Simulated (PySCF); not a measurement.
Compound: C₈H₁₈N (charge +1).
SMILES with atom numbers: `[CH3:1][CH2:2][C:3]([CH3:4])([CH3:5])[NH2+:6][CH:7]1[CH2:8][CH2:9]1`

Structure used (GFN2-xTB), in Å, numbered top down from 1:
```xyz
27
C8H18N angstrom
C     -2.3089    1.1646    0.1414
C     -1.6898   -0.0141   -0.6060
C     -0.5774   -0.7572    0.1451
C     -1.0999   -1.4628    1.3923
C      0.1209   -1.7526   -0.7705
N      0.4485    0.2534    0.6425
C      1.2303    0.9889   -0.3631
C      2.4811    1.6749    0.0966
C      2.5683    0.4553   -0.7688
H     -2.6902    0.8697    1.1151
H     -3.1520    1.5385   -0.4325
H     -1.6151    1.9958    0.2620
H     -2.4737   -0.7410   -0.8185
H     -1.3129    0.3282   -1.5709
H     -1.8726   -2.1734    1.1147
H     -0.3076   -2.0204    1.8879
H     -1.5336   -0.7669    2.1063
H      0.9244   -2.2714   -0.2531
H     -0.5956   -2.5009   -1.0964
H      0.5233   -1.2714   -1.6570
H     -0.0712    0.9260    1.2222
H      1.1062   -0.2452    1.2534
H      0.6054    1.4786   -1.0958
H      2.7664    1.5897    1.1344
H      2.7193    2.6347   -0.3322
H      2.8689    0.5691   -1.7978
H      2.9176   -0.4634   -0.3235
```

Definitions: NICS(0) = −σiso at the ring centroid; NICS(1) = −σiso and NICS(1)zz = −σzz at ±1 Å along the ring normal z. Level: GIAO PBE0/pcSseg-1 (PySCF, non-relativistic, gas phase) on the GFN2-xTB geometry, one conformer.

Ring bond lengths (Å), with Mayer bond orders in brackets: C7–C8 1.499 (0.97), C8–C9 1.498 (0.96), C9–C7 1.496 (0.96).

Problem. What do the NICS probes read (ppm)?

Solution. 
| ring | type | NICS(0) | NICS(1), two faces | NICS(1)zz, two faces | rms pucker (Å) | centre to ring atoms, mean (Å) |
| --- | --- | --- | --- | --- | --- | --- |
| C7–C8–C9 | 3-membered carbocycle; formal bonds all single | -42.3 | -8.3 / -8.9 | -18.6 / -23.4 | 0.00 | 0.86 |

Problem. What can be read from them?

Solution. 
- C7–C8–C9: mean NICS(1)zz -21.0 ppm, shielded. C7, C8, C9 have four or more neighbours, and the NICS criterion for π rings isn't applied. The two faces differ by 4.8 ppm, so no symmetry operation interchanges them. NICS(0) lies 34 ppm below the mean NICS(1).

Problem. What are the shieldings of the ring atoms and their hydrogens in the same run (means over atoms taken as equivalent)?

Solution. 
```json
{"atoms": "C7", "environment": "sp3 carbon bound to nitrogen", "σ isotropic (ppm)": "158.1"}
{"atoms": "C8 (×2)", "environment": "three-membered-ring carbon", "σ isotropic (ppm)": "177.7"}
{"atoms": "H23", "environment": "methine hydrogen", "σ isotropic (ppm)": "29.09"}
{"atoms": "H24 (×2)", "environment": "methylene hydrogen", "σ isotropic (ppm)": "30.77"}
{"atoms": "H25 (×2)", "environment": "methylene hydrogen", "σ isotropic (ppm)": "30.12"}
```

Run time: the PBE0/pcSseg-1 NMR shielding run behind this (27 atoms in its input) needed 49 s of wall time on one thread (processor not recorded).
